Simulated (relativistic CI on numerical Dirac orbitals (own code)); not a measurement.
## Inner-shell lines of I XXVIII

Method of calculation: Dirac-Coulomb-Breit CI, orbitals from a KLI potential per configuration, a model potential for QED, unscaled Slater integrals (own radial code, finite nucleus).

Configurations in the expansion (outside the closed core 2s2 2p6 3s2 3p6): 1s2 3d8, 1s 3d8 4p. Levels of other configurations are missing.

The table holds the strongest lines. The upper levels have an inner-shell vacancy. Auger decay, open to those above the ionisation limit, is not computed, and radiative decays to configurations outside the model are missing too. Absolute energies can be off by a few tenths of a per cent, so close lines can change order. LS names give the leading component, which can be well under half, for lower levels too. Brackets number the levels in order of energy.

```
   λ (Å)                 Upper             Lower   A (s⁻¹)  gA (s⁻¹)
0.372156  1s 3d8 4p 5D°_4 [10]  1s2 3d8 3F_4 [1]  6.08e+13  5.47e+14
0.372147  1s 3d8 4p 3D°_3 [15]  1s2 3d8 1D_2 [2]  1.23e+14  8.62e+14
0.372145  1s 3d8 4p 3G°_5 [11]  1s2 3d8 3F_4 [1]  1.32e+14  1.45e+15
0.372145  1s 3d8 4p 3D°_3 [12]  1s2 3d8 3F_4 [1]  1.51e+14  1.06e+15
0.372136  1s 3d8 4p 3H°_5 [39]  1s2 3d8 1G_4 [7]  1.44e+14  1.58e+15
0.372136  1s 3d8 4p 5G°_4 [18]  1s2 3d8 3F_3 [3]  1.31e+14  1.18e+15
0.372129  1s 3d8 4p 3D°_3 [27]  1s2 3d8 3P_2 [5]  1.15e+14  8.04e+14
0.372129  1s 3d8 4p 3G°_3 [52]  1s2 3d8 1D_2 [8]  1.07e+14  7.48e+14
0.372125  1s 3d8 4p 3F°_4 [41]  1s2 3d8 1G_4 [7]  7.49e+13  6.74e+14
0.372124  1s 3d8 4p 3D°_2 [21]  1s2 3d8 3F_3 [3]  1.33e+14  6.67e+14
0.372111  1s 3d8 4p 3F°_3 [43]  1s2 3d8 1G_4 [7]  1.32e+14  9.25e+14
0.371917  1s 3d8 4p 3F°_3 [76]  1s2 3d8 1G_4 [7]  9.98e+13  6.99e+14
0.371915  1s 3d8 4p 3G°_5 [31]  1s2 3d8 3F_4 [1]  3.01e+14  3.32e+15
0.371908  1s 3d8 4p 3H°_5 [79]  1s2 3d8 1G_4 [7]  2.09e+14  2.30e+15
0.371901  1s 3d8 4p 3F°_4 [35]  1s2 3d8 3F_4 [1]  2.78e+14  2.50e+15
  0.3719  1s 3d8 4p 3P°_2 [49]  1s2 3d8 1D_2 [2]  1.86e+14  9.30e+14
0.371897  1s 3d8 4p 1F°_3 [50]  1s2 3d8 1D_2 [2]  2.74e+14  1.92e+15
0.371897  1s 3d8 4p 3G°_4 [60]  1s2 3d8 3F_3 [3]  3.09e+14  2.78e+15
0.371894  1s 3d8 4p 3G°_4 [83]  1s2 3d8 1G_4 [7]  6.34e+13  5.70e+14
0.371893  1s 3d8 4p 3D°_3 [38]  1s2 3d8 3F_4 [1]  2.37e+14  1.66e+15
0.371891  1s 3d8 4p 3D°_3 [71]  1s2 3d8 3P_2 [5]  2.74e+14  1.92e+15
0.371891  1s 3d8 4p 3D°_1 [70]  1s2 3d8 3P_0 [4]  2.99e+14  8.96e+14
0.371891  1s 3d8 4p 3P°_2 [72]  1s2 3d8 3P_2 [5]  1.89e+14  9.47e+14
0.371889  1s 3d8 4p 3D°_1 [51]  1s2 3d8 1D_2 [2]  2.66e+14  7.97e+14
0.371888  1s 3d8 4p 3F°_3 [61]  1s2 3d8 3F_3 [3]  2.79e+14  1.95e+15
0.371885  1s 3d8 4p 3G°_5 [84]  1s2 3d8 1G_4 [7]  9.31e+13  1.02e+15
0.371882  1s 3d8 4p 3G°_3 [85]  1s2 3d8 1G_4 [7]  1.19e+14  8.31e+14
0.371882  1s 3d8 4p 3D°_1 [74]  1s2 3d8 3P_2 [5]  2.06e+14  6.18e+14
0.371881  1s 3d8 4p 3D°_2 [82]  1s2 3d8 3P_1 [6]  2.13e+14  1.07e+15
 0.37188  1s 3d8 4p 3F°_2 [94]  1s2 3d8 1D_2 [8]  2.62e+14  1.31e+15
0.371877  1s 3d8 4p 3D°_2 [63]  1s2 3d8 3F_3 [3]  1.87e+14  9.35e+14
0.371872  1s 3d8 4p 1F°_3 [95]  1s2 3d8 1D_2 [8]  2.97e+14  2.08e+15
0.371871  1s 3d8 4p 1P°_1 [99]  1s2 3d8 1S_0 [9]  3.12e+14  9.35e+14
0.371869  1s 3d8 4p 3S°_1 [86]  1s2 3d8 3P_1 [6]  2.80e+14  8.41e+14
0.371861  1s 3d8 4p 1G°_4 [87]  1s2 3d8 1G_4 [7]  2.91e+14  2.62e+15
```

The run behind this took 0.09 s on one thread (processor not recorded).
